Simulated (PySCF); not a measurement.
## Computed structure and properties of ThOS

System: ThOS (singlet); start: displaced along the imaginary mode (Cs). Method: PySCF 2.14.0, RKS B3LYP, Th Stuttgart RSC 1997 with ECP60, O def2-SVP, S def2-SVP; non-relativistic Hamiltonian with scalar-relativistic core potentials where named; density fitting; no spin-orbit coupling.

Input of the relaxation:

```python
mol = gto.M(atom='''
Th    -0.03013    -0.00000     0.17877
O      0.25000     0.00000     2.05123
S      0.09358     0.00000    -2.32363''',
    basis={'Th': 'Stuttgart RSC 1997', 'O': 'def2-SVP', 'S': 'def2-SVP'},
    ecp={'Th': 'Stuttgart RSC 1997'},
    charge=0, spin=0)
mf = dft.RKS(mol, xc='B3LYP')
mf.grids.atom_grid = (50, 194)  # f atoms: unpruned, at least (60, 302)
mf = mf.density_fit()  # fitting sets: Th AutoAux, O def2-universal-JKFIT, S def2-universal-JKFIT
mf.conv_tol = 1e-08; mf.max_cycle = 55
mf.kernel(dm0)  # dm0: converged density of the start geometry
# quasi-Newton relaxation in Cartesian coordinates to a largest gradient under 0.00045 Eh/bohr, steps kept in the point group
```

Run from Python with OMP_NUM_THREADS=2; the lines above give its settings. Where DIIS fails, smearing, a level shift and second-order steps follow.
It took 63 s on 2 threads of Arm Neoverse V1, with other jobs on the host, from the converged density of the start.

Course of the relaxation:

| step | energy above end (eV) | largest force component within the symmetry (eV/Å) |
| --- | --- | --- |
| 0 | 0.4601 | 0.754 |
| 1 | 0.4379 | 0.335 |
| 2 | 0.3530 | 0.745 |
| 3 | 0.1962 | 0.511 |
| 4 | 0.1443 | 1.072 |
| 5 | 0.1220 | 1.483 |
| 6 | 0.0894 | 1.508 |
| 7 | 0.0406 | 1.221 |
| 8 | 0.0079 | 0.652 |
| 9 | 0.0003 | 0.088 |
| 10 | 0.0000 | 0.042 |
| 11 | 0.0000 | 0.001 |

Relaxed geometry (Cs):

```xyz
3

Th   -0.6340    0.0000    0.2397
O     0.5767    0.0000    1.6721
S     0.3708    0.0000   -2.0054
```

| contact | Å |
| --- | --- |
| Th1–O2 (O) | 1.876 |
| Th1–S3 (S) | 2.460 |

On the finer grid (75, 302):

* HOMO: -5.81 eV
* LUMO: -3.02 eV
* Dipole about the centre of mass: 7.71 D
* Set of Mulliken populations of Th1 outside the core potential: s 4.21, p 12.15, d 12.03, f 0.91
* D3(BJ) dispersion energy (not in the energies): -0.183 eV

```
atom  Mulliken (e)  Löwdin (e)  spin (e)
 Th1          0.69       -0.43      0.00
  O2         -0.44        0.05      0.00
  S3         -0.25        0.38      0.00
```

On the grid (50, 194), as all that follows. Harmonic modes: a minimum; lowest 134 cm⁻¹ (negative: unstable), highest 839 cm⁻¹, zero-point energy 0.087 eV.

Rigid scan of O along the line from its metal:

distance to O2 (Å), energy (eV) and a bar:
```
     1.58      2.754 #############
     1.68      1.040 #####
     1.78      0.223 #
     1.88      0.000 
     1.98      0.169 #
     2.08      0.591 ###
     2.28      1.831 #########
     2.58      3.932 ###################
     2.98      6.310 ##############################
```

Rigid scan of S along the line from its metal:

distance to S3 (Å), energy (eV) and a bar:
```
     2.16      1.224 ########
     2.26      0.479 ###
     2.36      0.106 #
     2.46      0.000 
     2.56      0.082 #
     2.66      0.294 ##
     2.86      0.944 ######
     3.16      2.113 #############
     3.56      3.528 ######################
     4.06      4.754 ##############################
```

One start shape was tried, so this needn't be the lowest isomer.
